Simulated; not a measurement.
Values are calculated unless marked as measured or tabulated.
Species: U IV. Configuration: [Rn] 5f2.75 7p0.25 (fractional occupations, a model configuration). Code: a radial shooting solver on a logarithmic mesh with Libxc functionals. Model: scalar-relativistic Kohn-Sham, PBE, spin-polarised, spherical densities, finite nucleus; open shells are filled with parallel spins first (spin-orbit coupling, left out, can overturn this in heavy ions); Fermi nuclear charge, rms radius 5.8571 fm.

Radial electron density D(r) = 4 pi r^2 rho(r):

| r (bohr) | D(r) (e/bohr) | spin D(r) |
|---|---|---|
| 0.0007502 | 15.03 | -0.0000198 |
| 0.001033 | 22.98 | -0.0000298 |
| 0.001423 | 34.40 | -0.0000437 |
| 0.001944 | 49.59 | -0.0000608 |
| 0.002677 | 69.49 | -0.0000803 |
| 0.003686 | 92.43 | -0.0000959 |
| 0.005076 | 114.7 | -0.0000951 |
| 0.006991 | 129.9 | -0.0000579 |
| 0.009627 | 132.0 | 0.0000360 |
| 0.01315 | 122.8 | 0.000176 |
| 0.01811 | 117.0 | 0.000279 |
| 0.02494 | 135.1 | 0.0000800 |
| 0.03435 | 170.3 | -0.000862 |
| 0.0473 | 177.6 | -0.00241 |
| 0.06514 | 148.6 | 0.000608 |
| 0.08899 | 151.9 | 0.0310 |
| 0.1226 | 173.4 | 0.146 |
| 0.1688 | 126.9 | 0.372 |
| 0.2324 | 110.4 | 0.527 |
| 0.3201 | 121.2 | 0.293 |
| 0.4408 | 66.43 | -0.0107 |
| 0.607 | 40.51 | 0.585 |
| 0.8293 | 31.00 | 1.84 |
| 1.142 | 15.94 | 2.29 |
| 1.573 | 9.461 | 1.51 |
| 2.166 | 3.895 | 0.538 |
| 2.983 | 0.7233 | 0.165 |
| 4.107 | 0.1249 | 0.0971 |
| 5.611 | 0.03102 | 0.0307 |
| 7.728 | 0.002261 | 0.00226 |

D(r) has 4 maxima, at r = 0.00861, 0.0423, 0.119, 0.293 bohr, and minima at 0.0173, 0.0746, 0.209 bohr, inside which lie 1.84, 10.82, 30.18 electrons.

Timing: the run behind this took 0.39 s (wall time) on one thread (processor not recorded).
